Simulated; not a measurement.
Basis sets compared for C₈H₁₂Cl₂FeN₄ (relaxed from a model of cis-FeCl2(NCMe)4, whose bonding it doesn't keep). Charge 0, multiplicity 5. Geometry PBE-D4/def2-SVP. The program on 2 threads of AMD EPYC 7R13 on a shared host and a share (18 GiB) of an NVIDIA H100 80GB HBM3; times are rough, and most runs start from earlier orbitals.

```xyz
27

C     0.451   -1.025    1.341
C     0.575   -0.762    2.760
C    -1.372    1.686    0.855
C    -0.244    2.464    0.372
C    -2.891   -1.159   -1.263
C    -4.196   -0.838   -0.721
C     3.202    0.520    0.095
C     3.612   -0.068   -1.169
Cl    0.540    0.840   -2.667
Cl    1.443   -2.902   -2.491
Fe    0.203   -1.209   -1.824
N     0.380   -1.176    0.183
N    -2.275    1.035    1.224
N    -1.799   -1.374   -1.628
N     2.847    0.994    1.107
H     0.756   -1.703    3.317
H    -0.360   -0.292    3.130
H     1.431   -0.070    2.908
H    -0.031    2.176   -0.682
H     0.668    2.243    0.965
H    -0.467    3.547    0.428
H    -4.721   -1.763   -0.411
H    -4.816   -0.308   -1.471
H    -4.037   -0.185    0.165
H     3.108    0.470   -1.999
H     3.281   -1.127   -1.233
H     4.712   -0.015   -1.289
```

Single mean-field runs in def2-TZVP are fitted with def2-universal-jkfit. In the quintet geometry the species has come apart into loosely held pieces.

Binding counts from free atoms (C triplet, Cl doublet, Fe quintet, N quartet, H doublet) in the same basis, without a counterpoise term.

| level | functions | energy (Eh) | HOMO (eV) | LUMO (eV) | binding per atom (eV) | wall time |
| --- | --- | --- | --- | --- | --- | --- |
| PBE-D4/def2-SVP | 295 | -2713.2216 | -3.96 | -3.25 | 4.58 | 6.5 s |
| PBE0-D4/def2-SVP | 295 | -2713.3393 | -5.96 | -1.46 | 4.43 | 5.5 s |

Q: Estimate the rows for PBE-D4/def2-TZVP (with forces), PBE0-D4/def2-TZVP.

A: 
```json
{"level": "PBE-D4/def2-TZVP (with forces)", "functions": "563", "energy (Eh)": "-2714.3083", "HOMO (eV)": "-4.26", "LUMO (eV)": "-3.58", "binding per atom (eV)": "4.52", "wall time": "4.6 s"}
{"level": "PBE0-D4/def2-TZVP", "functions": "563", "energy (Eh)": "-2714.4095", "HOMO (eV)": "-6.11", "LUMO (eV)": "-1.65", "binding per atom (eV)": "4.38", "wall time": "9 s"}
```
